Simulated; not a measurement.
Coupled-cluster diagnostics for In(CNMe)H3 (C2H6InN).

Geometry of the singlet (r2SCAN-D4/def2-SVP):

```csv
atom,x (Å),y (Å),z (Å)
In1,1.1461,-2.1415,1.0280
C2,0.1048,-0.1934,0.0908
N3,-0.4043,0.7550,-0.3625
C4,-1.0175,1.9011,-0.9124
H5,-0.4733,2.2150,-1.8148
H6,-1.0022,2.7182,-0.1768
H7,-2.0595,1.6720,-1.1784
H8,0.0493,-2.3370,2.3622
H9,2.7000,-1.4224,1.3264
H10,0.9565,-3.1670,-0.3625
```

In the def2 sets In takes a core potential; there is no spin–orbit coupling. Correlated methods freeze 7 core orbitals; core or outer-core shells of In are correlated, in sets that lack core-valence functions.

Estimate the CCSD(T) correlation energy, the shares of MP2 and (T), T1 and the reference's ⟨S²⟩ for: charge 0, singlet, own geometry in def2-TZVPP; and the rough time on 4 threads of Arm Neoverse V2 on a shared host.


| state | basis | correlation (eV) | MP2 share (%) | (T) share (%) | T1 | ⟨S²⟩ (pure) | wall time |
| --- | --- | --- | --- | --- | --- | --- | --- |
| charge 0, singlet, own geometry | def2-TZVPP | -24.012 | 93.0 | 3.8 | 0.015 | 0.00 (0.00) | 5.1 min |
Customary marks for T1 are 0.02 (closed shells), 0.045 (open shells) and about 0.05 (3d metals). T1 stays under 0.02 throughout.
